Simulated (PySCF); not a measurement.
# Mt⁷⁹⁺: ionisation energy

Mt⁷⁹⁺ [Ar] 3d10 4s2 → Mt⁸⁰⁺ [Ar] 3d10 4s1 [4s1/2^1, M_J = 1/2], as a difference of total energies. All numbers are calculated (PySCF 2.14, the two-component X2C-1e Hamiltonian, in an uncontracted even-tempered set (15 s from 18 bohr⁻², ratio 2.8; 14 p from 24 bohr⁻², ratio 2.8; 8 d from 42 bohr⁻², ratio 2.8; 4 f from 91 bohr⁻², ratio 3)). Correlated levels: [Ne] frozen; the 60 highest virtual spinors dropped. "Screened" scales the spin-orbit matrix elements by Boettger's factors to mimic the two-electron term; Breit and QED terms are absent.

```csv
method,ionisation energy (eV)
GHF (spin-free),7392.3
GMP2 (spin-free),7394.9
GHF (screened spin-orbit),7387.6
GMP2 (screened spin-orbit),7390.8
```

Problem. How much does correlation contribute at GMP2 (screened spin-orbit)?

Solution. 7390.8 − (7387.6) = 3.2 eV, measured against GHF (screened spin-orbit).

Breit and QED terms and the two-electron picture change are absent.

For comparison: 7430 ± 140 eV (theoretical estimate listed by NIST; NIST Atomic Spectra Database, ionization energies).
